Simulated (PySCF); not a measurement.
The scaffold SiH2(OH)-X carries different groups X. All species are isolated molecules in the gas phase. One relaxed conformer stands for each flexible species; it need not be the lowest. Strings in code marks are SMILES.

Level of theory: B3LYP-D3(BJ)/def2-TZVP // PBE0-D4/def2-TZVP in PySCF. All candidates: neutral, multiplicity 1. B3LYP has the VWN-RPA correlation part, as in Gaussian. Excitations are Tamm–Dancoff values on a coarser integration grid. The basis has no diffuse functions, so Rydberg states are missing or too high.

The HOMO–LUMO gap is 8.43 eV and the S1 excitation (TDA) is 7.36 eV. The LUMO is -0.11 eV.

Problem. Name which member has these values.
A) `O[SiH2]C=S` (H–O–Si–C torsion 0°, O–Si–C–S torsion 0°)
B) `N#C[SiH2]O`
C) `O[SiH2]O[SiH3]` (H–O–Si–O torsion 72°, O–Si–O–Si torsion 68°)
D) `O[SiH2]Br` (H–O–Si–Br torsion 58°)

Solution. C, `O[SiH2]O[SiH3]` (H–O–Si–O torsion 72°, O–Si–O–Si torsion 68°). The others give `O[SiH2]Br` (H–O–Si–Br torsion 58°): 7.96 eV, 6.93 eV, -0.20 eV; `N#C[SiH2]O`: 8.00 eV, 6.63 eV, -1.40 eV; `O[SiH2]C=S` (H–O–Si–C torsion 0°, O–Si–C–S torsion 0°): 3.48 eV, 2.10 eV, -3.19 eV
